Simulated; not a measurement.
PBE exchange is replaced step by step with exact exchange (0 % is PBE, 25 % PBE0; no dispersion term), basis def2-SVP. System: fac-MnBr3(THF)3 (C₁₂H₂₄Br₃MnO₃). The state is a quintet with charge 0. Geometry: r2SCAN-D4/def2-SVP.

Geometry of the quintet:

```xyz
43

Mn   -1.5141   -0.1021    0.7100
Br   -1.6947   -0.7915    2.9802
O    -1.0982    0.5711   -1.2144
C    -0.1909    1.6912   -1.4068
C    -0.4529    2.1417   -2.8310
C    -1.9652    1.9473   -2.9310
C    -2.1772    0.6286   -2.2092
H     0.8289    1.3307   -1.2108
H    -0.4525    2.4743   -0.6757
H    -0.1289    3.1797   -3.0003
H     0.0761    1.4923   -3.5497
H    -2.4868    2.7525   -2.3884
H    -2.3412    1.9186   -3.9643
H    -3.1336    0.5564   -1.6758
H    -2.0559   -0.2518   -2.8610
Br   -2.9085    1.9504    0.9296
O     0.1744   -1.6375    0.1719
C     0.4911   -1.8671   -1.2167
C     1.1683   -3.2274   -1.2498
C     0.3904   -3.9679   -0.1629
C     0.2311   -2.8930    0.9001
H     1.1265   -1.0378   -1.5680
H    -0.4491   -1.8729   -1.7957
H     1.1048   -3.7016   -2.2411
H     2.2345   -3.1411   -0.9767
H    -0.6028   -4.2615   -0.5408
H     0.9012   -4.8650    0.2177
H    -0.6883   -2.9897    1.4936
H     1.0998   -2.8497    1.5834
Br   -2.9721   -1.9084   -0.1385
O     0.3371    1.0165    1.3663
C     1.5912    0.3438    1.6267
C     2.4155    1.3455    2.4161
C     1.3361    2.0056    3.2708
C     0.1854    2.1393    2.2865
H     2.0280    0.0456    0.6623
H     1.3861   -0.5652    2.2191
H     3.2126    0.8610    3.0007
H     2.8833    2.0831    1.7405
H     1.0448    1.3370    4.0985
H     1.6352    2.9748    3.6974
H    -0.8101    2.0758    2.7456
H     0.2409    3.0684    1.6919
```

Single mean-field runs in def2-SVP are fitted with def2-universal-jkfit. At PBE with 5 % exact exchange/def2-SVP, PBE with 10 % exact exchange/def2-SVP, PBE with 15 % exact exchange/def2-SVP, PBE0-D4/def2-SVP and others the charge 0 quintet is spin-contaminated (final ⟨S²⟩ up to 6.46, 6.00 for a pure state).

HOMO and LUMO are taken over both spins.

| exact exchange (%) | HOMO (eV) | LUMO (eV) | gap (eV) | ⟨S²⟩ |
| --- | --- | --- | --- | --- |
| 0 | -4.56 | -4.21 | 0.35 | 6.117 |
| 5 | -4.96 | -4.20 | 0.76 | 6.143 |
| 15 | -5.65 | -4.19 | 1.46 | 6.207 |
| 25 | -6.23 | -4.16 | 2.07 | 6.280 |
| 35 | -6.74 | -4.11 | 2.63 | 6.354 |
| 50 | -7.44 | -4.00 | 3.44 | 6.457 |

(1) Estimate the row for 10 %.

Results:

(1) 
| exact exchange (%) | HOMO (eV) | LUMO (eV) | gap (eV) | ⟨S²⟩ |
| --- | --- | --- | --- | --- |
| 10 | -5.32 | -4.19 | 1.13 | 6.173 |

Time and hardware: 7 timed runs behind this (inputs of 43 atoms) took 5.5 to 9 s of wall time each (median 7 s), on one NVIDIA H100 GPU, with 2 threads of AMD EPYC 7R13. Of these: PBE0-D4/def2-SVP single point, 6.5 s. Launch command: `dft run in.yaml --threads 2 --pin off --events-out ev --progress --plain --max-ram 22528MiB --backend cuda --devices 0, --max-vram 18GiB`. The hosts and some GPUs were shared, and the program was a development build.
